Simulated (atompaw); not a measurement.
## americium (Am): PAW (atompaw) pseudisation with LDA (PW92), non-relativistic reference atom.

The input file (atompaw 4.2.0.5):

```
Am 95
LDA-PW loggrid 2001 logderivrange -6 5 276
7 7 6 5 0 0
7 0 0
7 1 0
6 2 0
5 3 7
0 0 0
c
c
c
c
c
v
v
c
c
c
c
v
v
c
c
c
v
c
c
2
3.00 2.70 2.40 2.50
n
n
y
-0.05
n
custom polynom vanderbiltortho gaussian
3 -0.5 vpsmatchnc
2.85
2.25
1.95
3.00
3.00
3.00
PWSCFOUT
UPFDX 0.0125d0 UPFXMIN -7.d0 UPFZMESH 95.d0
END
```

Command:

```bash
atompaw < Am.input > Am.log
```

Output (summary file):

```
[... start of the log left out ...]
   Valence                  :     -937.54661801737768

 PAW parameters:
       lmax =            2
         rc =    3.0057298732637454
        irc =         1529
   rc_shape =    2.7080622393161145
    rc_vloc =    2.4061812557896549
    rc_core =    2.5086780882332733
   Vloc: VPS match (norm-conservation) with l= 3;e=  -5.0000E-01
   Projector type: polynomial pseudization + Vanderbilt ortho.
   Gaussian compensation charge shape with gausstol =   1.0000E-04

 Number of basis functions     6
 No.   n  nodes  l      Energy         Cp coeff         Occ
  1    6    5    0   -0.3553098E+01 -0.3284438E+00  0.2000000E+01
  2    7    6    0   -0.9064825E+00 -0.1941552E+00  0.0000000E+00
  3    6    4    1   -0.2486181E+01  0.1906314E+01  0.6000000E+01
  4    7    5    1   -0.6682521E+00  0.5531998E+02  0.0000000E+00
  5    6    3    2   -0.1028365E+01  0.8461169E+03  0.0000000E+00
  6  999    4    2   -0.5000000E-01  0.6878563E+01  0.0000000E+00

 Eigenvalues of overlap operator (in the basis of projectors):
    1       -2.81215521E+02
    2       -1.19241606E+00
    3        1.48327286E-02
    4        1.40193082E+00
    5        1.49098471E+04
    6        1.34764985E+07

The overlap operator has at least one negative eigenvalue!
It might be not positive definite...
Program is stopping.
This probably means that your projectors are too similar
or that your PAW basis is incomplete.
Advice: try to change your input parameters (f.i. : reference energies).
```

The run stopped because the overlap operator built from these waves and projectors is not positive definite.

The run took about 0.25 s on one core of a shared server CPU.
